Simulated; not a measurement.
`OBO` + `CCO` → `CCOBO` + H₂O  (ligand exchange at a B–O bond)

Isolated molecules relaxed with PBE0-D4/def2-TZVP; ΔE leaves out vibrations. CCSD(T)/CBS adds triple-zeta CCSD(T) − MP2 to the extrapolated MP2 energy (def2 sets, frozen cores). This one scheme is used for every species. DFT in def2-TZVPP. B3LYP here is the variant with VWN-RPA as its local correlation; programs differ in this. Each species was taken in one conformer, which may not be the lowest.

```
             level  ΔE (kcal/mol)  difference from CCSD(T)/CBS
            PBE-D4           -0.6                          1.1
         r2SCAN-D4           -0.6                          1.1
           PBE0-D4           -0.7                          1.0
          B3LYP-D4           -1.0                          0.7
           ωB97X-V           -0.7                          1.0
           ωB97M-V           -0.7                          1.0
            B2PLYP           -0.6                          1.1
               PBE            0.1                          1.8
            r2SCAN           -0.3                          1.4
              PBE0           -0.1                          1.6
             B3LYP            0.0                          1.7
     HF/def2-TZVPP            0.1                          1.8
    MP2/def2-TZVPP           -1.4                          0.3
SCS-MP2/def2-TZVPP           -1.1                          0.6
   CCSD/def2-TZVPP           -1.0                          0.7
CCSD(T)/def2-TZVPP           -1.2                          0.5
     HF/def2-QZVPP            0.0                          1.7
    MP2/def2-QZVPP           -1.8                         -0.1
SCS-MP2/def2-QZVPP           -1.4                          0.3
      HF/CBS(def2)            0.0                          1.7
     MP2/CBS(def2)           -1.9                         -0.2
    CCSD/CBS(def2)           -1.5                          0.2
       CCSD(T)/CBS           -1.7                            0
```

Largest T1 diagnostic among the species: 0.013.

In def2-TZVPP, CCSD(T) changes the Hartree–Fock value by −1.4 kcal/mol (the triples alone add −0.2 kcal/mol) and MP2 changes it by −1.6 kcal/mol. The D4 term adds −1.0 kcal/mol with B3LYP and −0.6 kcal/mol with PBE0; it sums over pairs of atoms, weighted by their polarisabilities, and B3LYP, whose exchange is more repulsive, gets the larger term.

CCSD(T)/CBS has its own doubt, a few kJ/mol and more with outer-core shells, so smaller differences from it don't rank the levels.

Wall times of runs on species here (3 to 12 atoms): PBE0-D4/def2-TZVPP single point (4 runs), 0.2 to 4.9 s each on 2 to 4 threads; B3LYP-D4/def2-TZVPP single point (4 runs), 0.25 to 4 s each on 2 to 4 threads; r2SCAN-D4/def2-TZVPP single point (4 runs), 0.45 to 4 s each on 2 to 4 threads; CCSD(T)/def2-QZVPP single point (2 runs), 1.4 to 23 s each on 2 threads, plus one NVIDIA H100 GPU for one of the runs; MP2/def2-QZVPP single point (2 runs), 15 to 25 s each on 2 to 4 threads; PBE0-D4/def2-TZVP vibrational analysis (2 runs), 0.8 to 63 s each on 2 threads. They ran on AMD EPYC 7R13 or Arm Neoverse V1 (where recorded). Some hosts and some GPUs were shared, and the program was a development build.
